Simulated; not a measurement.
Family: H-ended zinc-blende III-V and SiC nanodots of 26 atoms. Gas-phase values, no solvent. Each species was relaxed from one start; no search for lower structures was made at this level. In the def2 sets, heavy atoms carry core potentials.

The vertical ionisation energy (Delta-SCF) from two functionals at the same geometries (PBE-D3(BJ)/def2-SVP), both: PBE-D3(BJ)/def2-SVP and PBE0-D3(BJ)/def2-SVP.

```csv
species,PBE-D3(BJ)/def2-SVP (eV)
InP,7.07
BP (B13P13H30 nanodot),7.49
AlN (Al13N13H30 nanodot),7.60
BN,7.41
SiC (C13Si13H30 nanodot),7.76
```

**Question.** What does PBE0-D3(BJ)/def2-SVP give for each?

**Answer.** 
- InP: 7.63
- BP (B13P13H30 nanodot): 8.01
- AlN (Al13N13H30 nanodot): 8.38
- BN: 8.17
- SiC (C13Si13H30 nanodot): 8.40
Over these rows, drawn at random from the members with no instability flagged (it was tested for open shells, ions and some series alone), PBE minus PBE0-D3(BJ): mean -0.65 eV, from -0.78 eV to -0.52 eV.
